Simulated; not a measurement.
The same hydrogenolysis along the group C, Si, Ge.

Isolated molecules relaxed with PBE0-D4/def2-TZVP; ΔE leaves out vibrations. CBS: MP2 limit from def2 TZ/QZ plus the TZ coupled-cluster correction, frozen cores. This one scheme is used for every species. DFT in def2-TZVPP. For Ge outer-core shells are correlated without core-valence functions, which leaves a few kJ/mol of doubt a bond. Scalar relativity is left out up to krypton. One conformer a species, not always the lowest.

```tsv
reaction	B2PLYP (eV)	CCSD(T)/def2-SVP (eV)	B97M-V (eV)	CCSD(T)/CBS(def2) (eV)
`CB(O)F` + H₂ → `CBO` + H–F	1.41	1.54	1.49	1.35
`OB(F)[SiH3]` + H₂ → `OB[SiH3]` + H–F	1.39	1.46	1.46	1.32
`O[B](F)[GeH3]` + H₂ → `O[BH][GeH3]` + H–F	1.38	1.46	1.46	1.32
```

Largest T1 diagnostic: 0.014, for `OB[SiH3]`.

Wall-clock times of runs on species here: PBE0-D4/def2-TZVP vibrational analysis (8 runs), 0.15 s to 2.4 min each. They ran on 2 threads of various Arm Neoverse and Intel Xeon processors (where recorded). Some shared hosts; development build.
